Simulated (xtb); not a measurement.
C₂F₃ (SMILES F[C]=C(F)F), doublet, geometry from GFN2-xTB, atoms displaced at random by about 0.06 Å a coordinate; GFN2-xTB run with xtb.

A correct input:

Input for xtb:
```
$ xtb mol.xyz --gfn 2 --chrg 0 --uhf 1 --opt --json

# file mol.xyz
5

C     -0.04617566     0.24835190     0.95618239
C     -0.01506558     0.12640628    -0.29265861
F     -0.12053677    -0.77095141     1.69360396
F      0.09430239     1.35322800    -1.10302676
F     -0.03441825    -0.90792159    -1.24327372
```

It converges to -18.33127 Eh.

Edit:
```diff
-$ xtb mol.xyz --gfn 2 --chrg 0 --uhf 1 --opt --json
+$ xtb mol.xyz --gfn 3 --chrg 0 --uhf 1 --opt --json
```

Q: Predict the outcome of the edited job.

A: --gfn 3 names no method. The program accepts it and gives the same energy as the correct input, -18.33127 Eh, so here the slip does no harm.

Edit:
```diff
-$ xtb mol.xyz --gfn 2 --chrg 0 --uhf 1 --opt --json
+$ xtb mol.xyz --gfn 2 --chrg 0 --uhf 1 --opt --cycles 2 --json
```

Q: Predict the outcome of the edited job.

A: --cycles 2 stops the optimiser early. The run doesn't converge: `*** FAILED TO CONVERGE GEOMETRY OPTIMIZATION IN 2 ITERATIONS ***`.

Edit:
```diff
-$ xtb mol.xyz --gfn 2 --chrg 0 --uhf 1 --opt --json
+$ xtb mol.xyz --gfn 2 --chrg 0 --uhf 1 --opt --charge=0 --json
```

Q: Predict the outcome of the edited job.

A: An option is misspelt. The program ignores the option; the run is otherwise unchanged.
